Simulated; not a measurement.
Results of a calculation; reference values are marked as such.
Neutral curium, 96 electrons, occupied as [Rn] 5f7 6d1 7s2. Code: a radial shooting solver on a logarithmic mesh with Libxc functionals. Model: Dirac Kohn-Sham, exchange-only B88, spin-unpolarised, spherical densities, finite nucleus; open shells fill j = l - 1/2 first; Fermi nuclear charge, rms radius 5.8153 fm.

Unscreened Slater integrals over Kohn-Sham orbitals (cm^-1). Large and small components are both included. Empty in this configuration: 6d5/2.

F0(6d3/2,6d3/2): 63016
F2(6d3/2,6d3/2): 31006
F0(6d3/2,7s1/2): 54907
G2(6d3/2,7s1/2): 21846
F0(6d3/2,5f7/2): 81981
F2(6d3/2,5f7/2): 24534
G3(6d3/2,5f7/2): 10877
G5(6d3/2,5f7/2): 7999.4
F0(6d3/2,5f5/2): 82361
F2(6d3/2,5f5/2): 23897
G1(6d3/2,5f5/2): 14132
G3(6d3/2,5f5/2): 10115
F0(6d3/2,6d5/2): 59569
F2(6d3/2,6d5/2): 28921
G2(6d3/2,6d5/2): 28814
G4(6d3/2,6d5/2): 18428
F0(7s1/2,7s1/2): 50549
F0(7s1/2,5f7/2): 64481
G3(7s1/2,5f7/2): 3728.6
F0(7s1/2,5f5/2): 64664
G3(7s1/2,5f5/2): 3427.8
F0(7s1/2,6d5/2): 52695
G2(7s1/2,6d5/2): 22513
F0(5f7/2,5f7/2): 158870
F2(5f7/2,5f7/2): 77462
F4(5f7/2,5f7/2): 50128
F6(5f7/2,5f7/2): 36647
F0(5f7/2,5f5/2): 161470
F2(5f7/2,5f5/2): 78881
F4(5f7/2,5f5/2): 51097
G2(5f7/2,5f5/2): 78772
G4(5f7/2,5f5/2): 51041
G6(5f7/2,5f5/2): 37336
F0(5f7/2,6d5/2): 75137
F2(5f7/2,6d5/2): 20636
F4(5f7/2,6d5/2): 10414
G1(5f7/2,6d5/2): 12123
G3(5f7/2,6d5/2): 8594.8
G5(5f7/2,6d5/2): 6337.2
F0(5f5/2,5f5/2): 164190
F2(5f5/2,5f5/2): 80428
F4(5f5/2,5f5/2): 52168
F0(5f5/2,6d5/2): 75439
F2(5f5/2,6d5/2): 20038
F4(5f5/2,6d5/2): 9949.2
G1(5f5/2,6d5/2): 10961
G3(5f5/2,6d5/2): 7937.9
G5(5f5/2,6d5/2): 5896.1
F0(6d5/2,6d5/2): 56563
F2(6d5/2,6d5/2): 27343
F4(6d5/2,6d5/2): 17414

Cost: the calculation behind this took 0.2 s of wall time on one thread (processor not recorded).
